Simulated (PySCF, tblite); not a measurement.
Isomers of C7H13NSi. Calculated harmonic vibrations of the isolated species, GFN2-xTB (tblite), most abundant isotopes, no scaling. Errors from tens to a few hundred cm⁻¹ against measured bands are possible. Modes of hydrogen on silicon can be 10 to 20 % off. One conformer each.

Electronic energies: PBE0/pcSseg-1 single points on the GFN2-xTB geometries (PySCF, gas phase).

```csv
SMILES,"electronic energy, lowest = 0 (kcal/mol)"
C#C[C@@H]1C[Si@H](N)C[C@@H]1C,0.0
[H]/N=C/[C@@H](C1CC1)[C@H]1C[SiH2]1,41.8
C=C([SiH2]/N=C/C)C1CC1,17.0
C#CC[C@H](CC=C)N[SiH3],39.7
```

Problem. How do GFN2-xTB zero-point energies change the relative energies?

Solution. 
```
                             SMILES  ZPE (kcal/mol)  of it from modes above 1550 cm⁻¹  electronic (kcal/mol)  with ZPE, lowest = 0 (kcal/mol)  lowest mode (cm⁻¹)  rings
      C#C[C@@H]1C[Si@H](N)C[C@@H]1C           113.8                              59.6                    0.0                              0.0                  73      1
             C=C([SiH2]/N=C/C)C1CC1           111.0                              59.0                   17.0                             14.2                 10i      1
             C#CC[C@H](CC=C)N[SiH3]           109.0                              59.4                   39.7                             34.9                  52      0
[H]/N=C/[C@@H](C1CC1)[C@H]1C[SiH2]1           112.5                              57.3                   41.8                             40.5                  37      2
```

The zero-point energies span 4.8 kcal/mol, from `C#CC[C@H](CC=C)N[SiH3]` to `C#C[C@@H]1C[Si@H](N)C[C@@H]1C`. Slightly imaginary modes are left out of the zero-point energy: `C=C([SiH2]/N=C/C)C1CC1` 9.8i cm⁻¹. The order is unchanged.

Problem. And how do the electronic energies of GFN2-xTB itself compare?

Solution. `C#C[C@@H]1C[Si@H](N)C[C@@H]1C` 0.0; `C=C([SiH2]/N=C/C)C1CC1` 4.3; `C#CC[C@H](CC=C)N[SiH3]` 13.0; `[H]/N=C/[C@@H](C1CC1)[C@H]1C[SiH2]1` 36.7 kcal/mol, lowest = 0. Against the energies above, taken from the same isomer `C#C[C@@H]1C[Si@H](N)C[C@@H]1C`, the largest difference is 26.7 kcal/mol.

Problem. What do entropy and thermal enthalpy add at 298.15 K and 1 bar (rigid rotor, harmonic oscillator, one conformer each)?

Solution. 
| SMILES | point group | symmetry number | S (cal/(mol K)) | H − H(0) (kcal/mol) | ZPE + H − H(0) − TS (kcal/mol) |
| --- | --- | --- | --- | --- | --- |
| C#C[C@@H]1C[Si@H](N)C[C@@H]1C | C1 | 1 | 100.8 | 7.58 | 91.3 |
| C#CC[C@H](CC=C)N[SiH3] | C1 | 1 | 109.9 | 8.30 | 84.5 |
| [H]/N=C/[C@@H](C1CC1)[C@H]1C[SiH2]1 | C1 | 1 | 102.8 | 7.32 | 89.1 |

Not tabulated: `C=C([SiH2]/N=C/C)C1CC1` (lowest mode only 10i cm⁻¹).

Wall time of the runs with 22 atoms in the input: PBE0/pcSseg-1 NMR shielding in PySCF (4 runs), 90 s to 2.2 min each. They ran on one thread of Arm Neoverse N1 or Intel Xeon at 2.5 GHz. The hosts were shared with other jobs.
